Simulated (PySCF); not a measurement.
Computed properties of In(H)(vinyl)(OH) (C2H5InO), SMILES C=[CH][InH][OH]

In(H)(vinyl)(OH) (C₂H₅InO), SMILES [CH](=C)[InH][OH]. The structure is a stationary point at PBE0-D3(BJ)/def2-SVP. The structure was generated by enumeration; whether it is a known compound was not checked. The def2 effective core potentials stand for the cores of In; spin–orbit coupling is left out. The values are those of a single conformer. All values are computed for the isolated molecule unless a solvent is named; none is compared with measurement here.

**Structure.** The optimised structure has Cs symmetry. All 21 harmonic modes at PBE0-D3(BJ)/def2-SVP (PySCF) are real, so it is a minimum. With heavy atoms numbered as in [InH:1]([CH:3]=[CH2:4])[OH:8], the shortest bond between them is C3–C4 at 1.338 Å and the longest In1–C3 at 2.143 Å.

**Vibrations.** The strongest infrared lines (harmonic, unscaled, degenerate partners summed) lie at 1841 cm⁻¹ (192 km/mol, H 99 %), 765 cm⁻¹ (123 km/mol, H 92 %), 294 cm⁻¹ (112 km/mol, H 84 %, O 13 %). The softest mode is at 54 cm⁻¹ and the zero-point energy is 37.9 kcal/mol.

**Electronic structure.** M06-2X/def2-TZVP (PySCF) places the frontier levels at -9.02 and -0.99 eV, a gap of 8.03 eV, and gives a dipole moment of 2.66 D and a mean polarisability of 61.7 bohr³. PBE/def2-TZVP (PySCF) at the same geometry gives -6.48 and -2.31 eV, so its gap is 3.86 eV narrower. An orbital gap is neither the optical nor the fundamental gap.

**Excitations.** TDDFT-ωB97X/def2-SVPD (PySCF) has S1 at 5.19 eV (239 nm, f = 0.000, dark); the most intense of the 10 singlets computed lies at 7.76 eV (f = 0.36). T1 (TDA) is at 4.22 eV. TDDFT-PBE/def2-SVPD (PySCF) puts S1 at 4.36 eV. No vertical singlet excitation falls in the visible range (under 3.1 eV).
